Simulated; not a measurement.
Results of a calculation; reference values are marked as such.
The bohrium ion Bh2+, 105 electrons, occupied as [Rn] 5f14 6d4 7s1. Level of theory: Dirac Kohn-Sham, PBEsol, spin-unpolarised, spherical densities, finite nucleus; open shells fill j = l - 1/2 first; Fermi nuclear charge, rms radius 5.97 fm (estimated from 0.836 A^(1/3) + 0.57 fm) (a radial shooting solver on a logarithmic mesh with Libxc functionals).

Normalised radial functions P(r) = r R(r) (large component), r in bohr:

| r | 7s1/2 |
|---|---|
| 0.0008711 | 0.0423 |
| 0.00119 | 0.0491 |
| 0.001626 | 0.0559 |
| 0.002221 | 0.0617 |
| 0.00301 | 0.0652 |
| 0.004112 | 0.0645 |
| 0.005618 | 0.0567 |
| 0.007675 | 0.0390 |
| 0.0104 | 0.0102 |
| 0.01421 | -0.0295 |
| 0.01941 | -0.0706 |
| 0.02631 | -0.0935 |
| 0.03594 | -0.0742 |
| 0.04911 | 0.0012 |
| 0.06709 | 0.0985 |
| 0.09092 | 0.1259 |
| 0.1242 | 0.0119 |
| 0.1697 | -0.1539 |
| 0.2318 | -0.1272 |
| 0.3142 | 0.1228 |
| 0.4292 | 0.2386 |
| 0.5864 | -0.0529 |
| 0.8011 | -0.3662 |
| 1.086 | -0.2150 |
| 1.483 | 0.3049 |
| 2.026 | 0.6993 |
| 2.746 | 0.6824 |
| 3.752 | 0.3851 |
| 5.125 | 0.1231 |
| 7.002 | 0.0192 |

7s1/2: eigenvalue -22.479 eV, 6 radial nodes at r = 0.0113, 0.0489, 0.127, 0.274, 0.563, 1.25 bohr, <r> = 2.59 bohr, 90 % of the charge inside 3.70 bohr.

Time and hardware: the calculation behind this took 0.29 s of wall time on one thread (processor not recorded).
